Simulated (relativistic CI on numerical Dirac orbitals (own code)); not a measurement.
**Md³⁺: resonant inelastic scattering at the N4,5 edge**

Computed with this model: Dirac-Coulomb-Breit CI, KLI orbitals optimised for each configuration, model QED, valence Slater integrals scaled by 0.8, Kramers-Heisenberg scattering through one core-hole configuration in a parametric crystal field; configurations [Rn] 5f12 → [Kr] 4d9 4f14 5s2 5p6 5d10 5f13 6s2 6p6; 80 K; core-hole width 3 eV; summed over polarisations. Incident energies are the highest absorption maxima for each field (at most a few, so the weaker spin-orbit partner edge can be absent), on the computed scale of the free ion. Intensities are in per cent of the strongest line above 0.02 eV; levels within 1 cm⁻¹ are merged; final levels count from the ground level, the first row holds all elastic scattering, lines under 0.4 are left out and each table stops after 24 rows. The scale of the Slater integrals is a model choice and moves the terms in proportion.

Field parameters in Wybourne normalisation; cubic f-shell fields have B⁴₄ = √(5/14) B⁴₀ and B⁶₄ = −√(7/2) B⁶₀. The field is a parameter set, without covalency.

S is read from ⟨S²⟩ = S(S + 1).

D4h, B20 = -700, B40 = 4110, B44 = 420, B60 = -530, B64 = 230 cm⁻¹:

```tsv
Final level (eV)	Degeneracy	Irrep	S	1036.6 eV
0.000	1	A1	0.98	350.5
0.000	1	A2	0.98	59.5
0.009	2	E	0.98	78.5
0.041	2	E	0.97	100.0
0.083	1	B2	0.98	6.6
0.100	1	B1	0.98	7.9
0.103	1	B2	0.98	10.6
0.105	1	B1	0.98	8.7
0.119	2	E	0.98	0.5
0.452	1	B2	0.74	3.5
0.453	2	E	0.74	17.0
0.462	1	B1	0.74	3.1
0.538	1	A1	0.75	1.3
0.547	1	A2	0.75	2.4
0.558	1	A1	0.76	1.1
1.896	1	A2	1.00	1.4
1.896	1	A1	1.00	1.4
1.912	2	E	1.00	4.1
1.975	2	E	1.00	1.4
2.350	2	E	0.80	5.7
2.392	1	B2	0.79	1.5
2.410	1	B1	0.78	1.4
2.435	1	A2	0.78	0.7
2.436	1	A1	0.78	0.7
```

C2v, B20 = 1330, B22 = -800, B40 = 1920, B42 = 1480, B44 = -1650, B60 = -1530, B62 = -720, B64 = 1360, B66 = 1690 cm⁻¹:

```csv
Final level (eV),Degeneracy,S,1036.6 eV
0.000,1,0.98,1154.6
0.001,1,0.98,358.5
0.084,1,0.97,100.0
0.096,1,0.98,14.7
0.098,1,0.98,14.9
0.124,1,0.98,92.0
0.129,1,0.98,18.6
0.132,1,0.98,4.7
0.133,1,0.97,8.4
0.163,1,0.98,17.8
0.164,1,0.98,30.0
0.228,1,0.97,5.6
0.239,1,0.97,4.4
0.462,1,0.73,16.6
0.497,1,0.74,4.1
0.540,1,0.74,34.1
0.565,1,0.74,2.2
0.569,1,0.76,1.6
0.572,1,0.76,2.3
0.585,1,0.76,9.1
0.618,1,0.76,9.7
0.627,1,0.76,1.2
1.720,1,0.65,1.1
1.762,1,0.70,3.3
```

Oh, B40 = 2130, B60 = 2120 cm⁻¹:

```
Final level (eV)  Degeneracy  Irrep     S  1036.6 eV
           0.000           1     A2  0.98       92.4
           0.039           3     T2  0.98      100.0
           0.052           3     T1  0.98       19.5
           0.156           2      E  0.98       13.0
           0.184           3     T2  0.98        8.4
           0.460           3     T2  0.73        0.8
           0.542           3     T1  0.76        3.3
           0.592           2      E  0.77        3.6
           1.968           3     T2  1.00        3.0
           2.401           2      E  0.79        1.1
           2.450           3     T1  0.80        1.0
           4.148           3     T2  0.53        1.0
           4.148           2      E  0.34        1.6
           4.288           1     A2  0.06        1.3
           4.329           3     T2  0.28        2.4
           4.332           3     T1  0.29        1.4
```

For the first field the strongest loss at the lowest incident energy is the level at 0.04 eV (S = 0.97, against 0.98 in the thermal ground state).
